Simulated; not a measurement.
Si I, configuration [Ne] 3s2 3p1 4p1 (not the ground configuration). All-electron calculation, non-relativistic Kohn-Sham, SOGGA, spin-polarised, spherical densities, point nucleus; open shells are filled with parallel spins first. Program: a radial shooting solver on a logarithmic mesh with Libxc functionals.

Unscreened Slater integrals over Kohn-Sham orbitals (hartree). They are taken over the spin-up orbitals.

F0(4p,4p): 0.10557
F2(4p,4p): 0.058817
F0(4p,3p): 0.13417
F2(4p,3p): 0.023579
G0(4p,3p): 0.0057597
G2(4p,3p): 0.0066836
F0(4p,3s): 0.13576
G1(4p,3s): 0.0083988
F0(4p,2p): 0.14236
F2(4p,2p): 0.0053316
G0(4p,2p): 0.0019949
G2(4p,2p): 0.0019642
F0(3p,3p): 0.36705
F2(3p,3p): 0.18680
F0(3p,3s): 0.39690
G1(3p,3s): 0.26064
F0(3p,2p): 0.49977
F2(3p,2p): 0.073948
G0(3p,2p): 0.029868
G2(3p,2p): 0.028777
F0(3s,3s): 0.43566
F0(3s,2p): 0.57861
G1(3s,2p): 0.039230
F0(2p,2p): 1.7108
F2(2p,2p): 0.78431

Derived for the open shells (J is the average intra-shell exchange parameter used in DFT+U). 3p: J = F2/5 = 0.03736 hartree. 4p: J = F2/5 = 0.01176 hartree.

Time and hardware: the calculation behind this took 0.15 s (wall time) on one thread (processor not recorded).
